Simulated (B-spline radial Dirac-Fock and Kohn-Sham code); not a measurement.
What relativity does to the binding energies of U⁷⁺

System: U⁷⁺, [Xe] 4f14 5d10 6s2 6p5.

Both columns are ΔSCF binding energies of the configuration average from a radial B-spline solver: non-relativistic Hartree-Fock with a point nucleus, and Dirac-Fock with a finite nucleus and the Coulomb interaction alone, averaged over the two j levels with weights 2j+1.

```
shell  Hartree-Fock (eV)  Dirac-Fock (eV)  shift (eV)  shift (%)
   1s           101150.0         116430.8   +15280.83     +15.11
   2s            17758.0          21969.8    +4211.86     +23.72
   2p            17156.9          18603.8    +1446.88      +8.43
   3s             4604.0           5683.9    +1079.91     +23.46
   3p             4310.9           4722.4     +411.49      +9.55
   3d             3769.3           3735.6      -33.76      -0.90
   4s             1268.4           1558.4     +289.93     +22.86
   4p             1132.1           1235.5     +103.43      +9.14
   4d              880.0            864.4      -15.57      -1.77
   4f              529.3            488.3      -41.06      -7.76
   5s              362.7            430.5      +67.85     +18.71
   5d              207.6            199.3       -8.32      -4.01
   6s              122.2            137.9      +15.67     +12.82
   6p              102.6            106.2       +3.60      +3.51
```

Relativity binds 1s, 2s, 2p, 3s, 3p, 4s, 4p, 5s, 6s, 6p more strongly, among those listed most of all 2s in relative terms, and 3d, 4d, 4f, 5d more weakly, because the contracted s and p shells screen the nucleus better.

Values without a named source are computed, but for edge energies of neutral atoms, which are taken from tables.
